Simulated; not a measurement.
Ionisation ladder of bismuth, from Bi66+ to Bi82+. Each ion is in the ground configuration listed by NIST, and IE = E(next ion) - E(this ion), with E = 0 for the bare nucleus. Calculated with a radial shooting solver on a logarithmic mesh with Libxc functionals: scalar-relativistic Kohn-Sham, PBE, spin-polarised, spherical densities, finite nucleus; open shells are filled with parallel spins first (spin-orbit coupling, left out, can overturn this in heavy ions); Fermi nuclear charge, rms radius 5.5211 fm.

| species | configuration | E (hartree) | IE, Delta-SCF (eV) | IE, NIST (eV) | kind | error (eV) |
|---|---|---|---|---|---|---|
| Bi66+ | [Ne] 3s2 3p5 | -16488.0414 | 7899.1 | 7720 | theory | +179.1 |
| Bi67+ | [Ne] 3s2 3p4 | -16197.7551 | 8035.6 | 7870 | theory | +165.6 |
| Bi68+ | [Ne] 3s2 3p3 | -15902.4531 | 8216.1 | 8010 | theory | +206.1 |
| Bi69+ | [Ne] 3s2 3p2 | -15600.5164 | 8357.8 | 8780 | theory | -422.2 |
| Bi70+ | [Ne] 3s2 3p1 | -15293.3741 | 8497.0 | 8950 | theory | -453.0 |
| Bi71+ | [Ne] 3s2 | -14981.1143 | 9303.4 | 9270 | theory | +33.4 |
| Bi72+ | [Ne] 3s1 | -14639.2216 | 9458.2 | 9430 | theory | +28.2 |
| Bi73+ | [Ne] | -14291.6405 | 20803 | 20130 | theory | +672.9 |
| Bi74+ | [He] 2s2 2p5 | -13527.1494 | 21181 | 20500 | theory | +681.3 |
| Bi75+ | [He] 2s2 2p4 | -12748.7499 | 21553 | 20920 | theory | +633.1 |
| Bi76+ | [He] 2s2 2p3 | -11956.6872 | 22055 | 21300 | theory | +754.5 |
| Bi77+ | [He] 2s2 2p2 | -11146.1986 | 22443 | 24150 | theory | -1706.9 |
| Bi78+ | [He] 2s2 2p1 | -10321.4293 | 22825 | 24640 | theory | -1815.2 |
| Bi79+ | [He] 2s2 | -9482.6352 | 25334 | 25260 | theory | +74.2 |
| Bi80+ | [He] 2s1 | -8551.6217 | 25724 | 25656.9 | theory | +67.4 |
| Bi81+ | [He] | -7606.2723 | 102660 | 102251.8 | theory | +408.7 |
| Bi82+ | 1s1 | -3833.5701 | 104317 | 104133.4 | theory | +183.4 |

Reference values: NIST Atomic Spectra Database (exp. = measured, semi-emp. = semi-empirical, theory = theoretical value adopted there). The ionisation energy per charge of the ion left behind rises most, in proportion, at Bi81+ ([He]), from 317.58 to 1252.0 eV. Open shells are spherical and high-spin; term and fine-structure splittings are not resolved. Spin-orbit splitting is averaged out at the scalar-relativistic level.

Run times: 17 timed runs behind this took 0.03 to 0.1 s of wall time each (median 0.07 s), on one thread (processor not recorded).
